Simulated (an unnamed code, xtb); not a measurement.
Relative energy of two isomers of C5H4ClFO

We compare X, `O=C1C[C@H](Cl)C=C1F`, a singlet, with Y, `C=C/C=C(/Cl)C(=O)F`, a singlet. Both are isolated molecules in the gas phase, relaxed with PBE0-D3(BJ)/def2-SVP; the shapes shown needn't be the lowest conformers.

X (Å):

```csv
atom,x (Å),y (Å),z (Å)
C,-0.5793,-1.7391,-0.0460
C,-0.9911,-0.2985,0.2079
C,0.3056,0.4455,0.5400
C,1.4030,-0.5495,0.3387
C,0.9044,-1.7521,0.0257
Cl,0.5688,1.8900,-0.5082
F,1.5756,-2.8565,-0.1969
O,-1.2933,-2.6814,-0.2600
H,-1.4574,0.1040,-0.7034
H,-1.7425,-0.2481,1.0092
H,0.3094,0.8410,1.5660
H,2.4585,-0.2994,0.4518
```

Y (Å):

```yaml
atoms:
  - { symbol: C, position_ang: [-0.5848, 1.9573, -1.2107] }
  - { symbol: C, position_ang: [0.1802, 1.1826, -0.4231] }
  - { symbol: C, position_ang: [-0.4014, 0.3873, 0.6345] }
  - { symbol: C, position_ang: [0.2331, -0.4363, 1.5037] }
  - { symbol: C, position_ang: [1.6958, -0.6624, 1.5070] }
  - { symbol: Cl, position_ang: [-0.6864, -1.2905, 2.6934] }
  - { symbol: F, position_ang: [2.0809, -1.5138, 2.4528] }
  - { symbol: O, position_ang: [2.4923, -0.1701, 0.7743] }
  - { symbol: H, position_ang: [-0.1474, 2.5590, -2.0106] }
  - { symbol: H, position_ang: [-1.6701, 2.0129, -1.0792] }
  - { symbol: H, position_ang: [1.2613, 1.1355, -0.5640] }
  - { symbol: H, position_ang: [-1.4881, 0.4546, 0.7524] }
```

Runs give these differences E(Y) − E(X): GFN2-xTB +0.651 eV; HF/STO-3G +1.831 eV (at GFN2-xTB geometries); r2SCAN-D4/def2-SVP +0.174 eV (at GFN2-xTB geometries).

Estimate E(Y) − E(X) at the level CCSD(T)/def2-SVP + ΔMP2/def2-TZVPP.

Calculated at CCSD(T)/def2-SVP + ΔMP2/def2-TZVPP: E(Y) − E(X) = +0.211 eV, so structure X lies lower.

The same difference at several levels:

```json
{"level": "GFN2-xTB", "geometry": "GFN2-xTB", "E(Y) − E(X) (eV)": "+0.651", "departure from the last row (eV)": "+0.440", "job, with rough time for the two": "optimisation"}
{"level": "HF/STO-3G", "geometry": "GFN2-xTB", "E(Y) − E(X) (eV)": "+1.831", "departure from the last row (eV)": "+1.620", "job, with rough time for the two": "single point, 0.4 s"}
{"level": "r2SCAN-D4/def2-SVP", "geometry": "GFN2-xTB", "E(Y) − E(X) (eV)": "+0.174", "departure from the last row (eV)": "−0.037", "job, with rough time for the two": "single point, 3.5 s"}
{"level": "PBE0-D3(BJ)/def2-SVP", "geometry": "PBE0-D3(BJ)/def2-SVP", "E(Y) − E(X) (eV)": "+0.310", "departure from the last row (eV)": "+0.099", "job, with rough time for the two": "optimisation, 45 s"}
{"level": "HF/def2-SVP", "geometry": "PBE0-D3(BJ)/def2-SVP", "E(Y) − E(X) (eV)": "+0.165", "departure from the last row (eV)": "−0.046", "job, with rough time for the two": "part of the CCSD(T) run"}
{"level": "MP2/def2-SVP", "geometry": "PBE0-D3(BJ)/def2-SVP", "E(Y) − E(X) (eV)": "+0.168", "departure from the last row (eV)": "−0.043", "job, with rough time for the two": "part of the CCSD(T) run"}
{"level": "CCSD(T)/def2-SVP", "geometry": "PBE0-D3(BJ)/def2-SVP", "E(Y) − E(X) (eV)": "+0.106", "departure from the last row (eV)": "−0.105", "job, with rough time for the two": "single point"}
{"level": "CCSD(T)/def2-SVP + ΔMP2/def2-TZVPP", "geometry": "PBE0-D3(BJ)/def2-SVP", "E(Y) − E(X) (eV)": "+0.211", "departure from the last row (eV)": "", "job, with rough time for the two": "single point, 71 s"}
```

As drawn, Y has 1 C=C in place of 2 C–C. Structure X has a 5-membered ring, Y no ring.

The levels shown agree on the order. The largest departure from CCSD(T)/def2-SVP + ΔMP2/def2-TZVPP is that of HF/STO-3G, 1.620 eV. The last row adds to CCSD(T) the change of the MP2 difference between the two basis sets, here +0.105 eV.

With thermal terms from frequencies at re-optimised GFN2-xTB minima (ideal gas, soft modes damped towards free rotors, one conformer each, 298.15 K, 1 atm): the zero-point term adds −0.066 eV; ΔH is +0.176 and ΔG +0.110 eV.

The correlated steps freeze 12 core orbitals. Mirror images aren't counted in ΔG. Programs: unnamed code, xtb 6.7.1; the last row on 4 threads of Arm Neoverse V1 on a shared host.

Wall time of the runs with 12 atoms in the input: unnamed code (10 runs), 0.2 to 29 s each. They ran on 4 threads of Arm Neoverse V1. Each time covers all that its run computed. The machines were shared, so the times are rough. The unnamed code was a development build.
